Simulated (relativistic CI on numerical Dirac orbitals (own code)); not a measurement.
# Inner-shell lines of Cm LXIII

Method of calculation: Dirac-Coulomb-Breit CI, orbitals from a KLI potential per configuration, model QED (radiative potential, 1s self-energy scaled to tabulated hydrogen-like ionisation energies), valence Slater integrals scaled by 0.9 (own radial code, finite nucleus).

Configuration list (outside the closed core 1s2 2s2 3s2 3p6 3d10): 2p6.4s2.4p4, 2p5.4s2.4p4.4d, 2p5.4s2.4p4.5s, 2p5.4s2.4p4.5d, 2p6.4s.4p5, 2p5.4s.4p5.4d, 2p5.4s.4p5.5d. Levels of other configurations are missing.

The table holds the strongest lines. The upper levels have an inner-shell vacancy. Auger decay, open to those above the ionisation limit, is not computed, and radiative decays to configurations outside the model are missing too. Absolute energies can be off by a few tenths of a per cent, and at this charge the scaling can make term splittings too narrow, so close lines can change order. LS names give the leading component, which can be well under half, for lower levels too. Brackets number the levels in order of energy.

| λ (Å) | Upper | Lower | A (s⁻¹) | gA (s⁻¹) |
| --- | --- | --- | --- | --- |
| 0.659436 | 2p5.4s2.4p4.4d 3D°_3 [36] | 2p6.4s2.4p4 3P_2 [1] | 1.56e+15 | 1.09e+16 |
| 0.659306 | 2p5.4s.4p5.4d 3D_2 [149] | 2p6.4s.4p5 1P°_1 [6] | 8.91e+14 | 4.45e+15 |
| 0.659281 | 2p5.4s.4p5.4d 3D_3 [139] | 2p6.4s.4p5 3P°_2 [5] | 1.54e+15 | 1.08e+16 |
| 0.659197 | 2p5.4s2.4p4.4d 3D°_2 [89] | 2p6.4s2.4p4 3P_1 [3] | 1.65e+15 | 8.25e+15 |
| 0.65916 | 2p5.4s2.4p4.4d 3P°_2 [40] | 2p6.4s2.4p4 3P_2 [1] | 8.11e+14 | 4.06e+15 |
| 0.659142 | 2p5.4s2.4p4.4d 1F°_3 [94] | 2p6.4s2.4p4 1D_2 [4] | 1.76e+15 | 1.23e+16 |
| 0.659003 | 2p5.4s.4p5.4d 3D_2 [153] | 2p6.4s.4p5 1P°_1 [6] | 7.97e+14 | 3.98e+15 |
| 0.658998 | 2p5.4s.4p5.4d 3P_2 [143] | 2p6.4s.4p5 3P°_2 [5] | 1.58e+15 | 7.89e+15 |
| 0.658986 | 2p5.4s2.4p4.4d 3S°_1 [93] | 2p6.4s2.4p4 3P_1 [3] | 1.42e+15 | 4.26e+15 |
| 0.658967 | 2p5.4s2.4p4.4d 1D°_2 [96] | 2p6.4s2.4p4 1D_2 [4] | 1.35e+15 | 6.77e+15 |
| 0.6095 | 2p5.4s2.4p4.5d 1F°_3 [312] | 2p6.4s2.4p4 1D_2 [4] | 5.55e+14 | 3.89e+15 |
| 0.529468 | 2p5.4s2.4p4.4d 3P°_2 [414] | 2p6.4s2.4p4 3P_2 [1] | 1.20e+15 | 6.02e+15 |
| 0.529407 | 2p5.4s2.4p4.4d 3D°_3 [415] | 2p6.4s2.4p4 3P_2 [1] | 1.36e+15 | 9.49e+15 |
| 0.529368 | 2p5.4s.4p5.4d 3P_2 [466] | 2p6.4s.4p5 3P°_2 [5] | 1.27e+15 | 6.36e+15 |
| 0.529361 | 2p5.4s.4p5.4d 3F_2 [472] | 2p6.4s.4p5 1P°_1 [6] | 1.35e+15 | 6.73e+15 |
| 0.529347 | 2p5.4s.4p5.4d 3D_1 [473] | 2p6.4s.4p5 1P°_1 [6] | 1.33e+15 | 3.98e+15 |
| 0.529324 | 2p5.4s2.4p4.4d 3G°_3 [437] | 2p6.4s2.4p4 1D_2 [4] | 1.34e+15 | 9.37e+15 |
| 0.529323 | 2p5.4s.4p5.4d 3D_3 [467] | 2p6.4s.4p5 3P°_2 [5] | 1.35e+15 | 9.46e+15 |
| 0.529263 | 2p5.4s2.4p4.4d 3D°_2 [436] | 2p6.4s2.4p4 3P_1 [3] | 8.92e+14 | 4.46e+15 |
| 0.528999 | 2p5.4s2.4p4.4d 3P°_2 [440] | 2p6.4s2.4p4 1D_2 [4] | 8.58e+14 | 4.29e+15 |

Cost: the calculation behind this took 2.8 s of wall time on one thread (processor not recorded).
